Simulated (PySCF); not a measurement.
PySCF input (M06-2X/6-31G* (5d)):

```python
from pyscf import gto, dft

mol = gto.M(
    atom='''
    N    -1.07507719    0.23822819    0.43303185
    C     0.23242619    0.27986572   -0.02358309
    O     0.90154781   -0.66954360   -0.33390847
    H    -1.71882519    0.69123646   -0.22418744
    H     0.63742601    1.31832075    0.00573087
    ''',
    basis='6-31g*',
    charge=0,
    spin=1,
    verbose=4,
)

mf = dft.UKS(mol, xc='m062x')
mf.grids.level = 4
mf.conv_tol = 1e-9
mf.max_cycle = 100
mf.max_memory = 1500
mf.kernel()
if not mf.converged:
    mf = mf.newton()
    mf.kernel(mf.make_rdm1())
mo, _, stable, _ = mf.stability(return_status=True)
if not stable:
    mf.kernel(mf.make_rdm1(mo, mf.mo_occ))
    stable = mf.stability(return_status=True)[2]
mf.dip_moment()
```

From the output:

```
  HOMO = -0.342532392197  LUMO = -0.0818853008474  gap/eV = 7.09257
cycle= 10 E= -169.119056862997  delta_E= -4.6e-06  |g|= 0.000384  |ddm|= 0.00579
  alpha nocc = 12  HOMO = -0.352724828663547  LUMO = 0.039959027650835
  beta  nocc = 11  HOMO = -0.342590621532797  LUMO = -0.0819630037053534
  HOMO = -0.342590621533  LUMO = -0.0819630037054  gap/eV = 7.09204
cycle= 11 E= -169.119057776726  delta_E= -9.14e-07  |g|= 0.000134  |ddm|= 0.00278
  alpha nocc = 12  HOMO = -0.352709523148671  LUMO = 0.0399884205330792
  beta  nocc = 11  HOMO = -0.342575604957143  LUMO = -0.0819607326830227
  HOMO = -0.342575604957  LUMO = -0.081960732683  gap/eV = 7.09169
cycle= 12 E= -169.119057860629  delta_E= -8.39e-08  |g|= 7.14e-05  |ddm|= 0.000723
  alpha nocc = 12  HOMO = -0.352723506889012  LUMO = 0.0399898755478874
  beta  nocc = 11  HOMO = -0.342594384494642  LUMO = -0.0819483152078462
  HOMO = -0.342594384495  LUMO = -0.0819483152078  gap/eV = 7.09254
cycle= 13 E= -169.119057871899  delta_E= -1.13e-08  |g|= 3.44e-05  |ddm|= 0.000267
  alpha nocc = 12  HOMO = -0.35271974335979  LUMO = 0.0399883138724602
  beta  nocc = 11  HOMO = -0.342591379225155  LUMO = -0.0819521425979866
  HOMO = -0.342591379225  LUMO = -0.081952142598  gap/eV = 7.09235
cycle= 14 E= -169.119057873699  delta_E= -1.8e-09  |g|= 1.23e-05  |ddm|= 8.44e-05
  alpha nocc = 12  HOMO = -0.352719288176587  LUMO = 0.0399891438957072
  beta  nocc = 11  HOMO = -0.342591746843433  LUMO = -0.0819557953796952
  HOMO = -0.342591746843  LUMO = -0.0819557953797  gap/eV = 7.09227
cycle= 15 E= -169.119057874058  delta_E= -3.59e-10  |g|= 7.96e-06  |ddm|= 3.71e-05
  alpha nocc = 12  HOMO = -0.352719150582017  LUMO = 0.0399887341746328
  beta  nocc = 11  HOMO = -0.34259094038354  LUMO = -0.0819537279094256
  HOMO = -0.342590940384  LUMO = -0.0819537279094  gap/eV = 7.09230
Extra cycle  E= -169.119057874135  delta_E= -7.72e-11  |g|= 6.75e-06  |ddm|= 1.65e-05
converged SCF energy = -169.119057874135  <S^2> = 0.75364875  2S+1 = 2.0036454
uhf_internal: lowest eigs of H = [0.1244785  0.23807946 0.30715223]
<class 'pyscf.dft.uks.UKS'> wavefunction is stable in the internal stability analysis
Dipole moment(X, Y, Z, Debye): -1.57785,  2.62731, -0.79532
```

The geometry given is a B3LYP-D3(BJ)/def2-TZVP minimum.
